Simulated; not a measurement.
These are the eigenvalues of the occupied orbitals of an atom or ion with whole-number occupations (Ry). Calculated with a radial shooting solver on a logarithmic mesh with Libxc functionals: scalar-relativistic Kohn-Sham, PBE, spin-unpolarised, spherical densities, point nucleus.

1s: -8111.578
2s: -1521.955
2p: -1276.537
3s: -397.5486
3p: -329.0517
3d: -267.8429
4s: -115.7793
4p: -93.35222
4d: -70.17011
4f: -45.36444
5s: -41.08535
5p: -33.93278
5d: -26.04481

Which element is it, and in what charge state? The configuration may be excited.

Answer. Z = 90, thorium, charge +16: Th16+ in [Xe] 4f14 5d6. The list shows which subshells hold electrons but not how many an open one holds; the 1s level, -4055.8 hartree, gives Z - s = 90.1 by -(Z - s)^2/2, which with screening and relativity narrows Z to a few neighbours, and the depths of the outer levels then fix element, charge and occupations together.

Run time: the calculation behind this needed 0.17 s of wall time on one thread (processor not recorded).
